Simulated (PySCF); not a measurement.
Ga(H)3(OH2) (GaH5O), SMILES O.[GaH3] (of its parts, which are bonded in the computed structure), neutral, multiplicity 1. Atoms are numbered in the order given.

```xyz
7

Ga    -0.5114    -0.0061     0.0000
H     -0.5732    -0.8161     1.3560
H     -0.5732    -0.8161    -1.3560
H     -0.8566     1.5261     0.0000
O      1.7164     0.1214     0.0000
H      2.0628    -0.3374     0.7752
H      2.0628    -0.3374    -0.7752
```

Geometry: B3LYP-D3(BJ)/def2-TZVP.

Method: HF/def2-TZVPD (PySCF).

Mulliken values depend strongly on the basis, most of all with diffuse functions as here. ESP charges are fitted to the potential on shells at 1.4 to 2.0 van der Waals radii. Atomic charges (e):

```json
[
 {"atom": "Ga1", "IAO": "(withheld)", "meta-Löwdin": "0.33", "Mulliken": "0.65", "ESP fit": "0.69"},
 {"atom": "H2", "IAO": "(withheld)", "meta-Löwdin": "-0.17", "Mulliken": "-0.27", "ESP fit": "-0.29"},
 {"atom": "H3", "IAO": "(withheld)", "meta-Löwdin": "-0.17", "Mulliken": "-0.27", "ESP fit": "-0.29"},
 {"atom": "H4", "IAO": "(withheld)", "meta-Löwdin": "-0.15", "Mulliken": "-0.24", "ESP fit": "-0.26"},
 {"atom": "O5", "IAO": "(withheld)", "meta-Löwdin": "-0.60", "Mulliken": "-0.65", "ESP fit": "-0.66"},
 {"atom": "H6", "IAO": "(withheld)", "meta-Löwdin": "0.37", "Mulliken": "0.39", "ESP fit": "0.40"},
 {"atom": "H7", "IAO": "(withheld)", "meta-Löwdin": "0.37", "Mulliken": "0.39", "ESP fit": "0.40"}
]
```

Question: What belongs in the gaps? (The exact figures need the calculation; the answer reports its results.)

Answer: 
- Ga1, IAO: 0.52
- H2, IAO: -0.23
- H3, IAO: -0.23
- H4, IAO: -0.21
- O5, IAO: -0.64
- H6, IAO: 0.40
- H7, IAO: 0.40
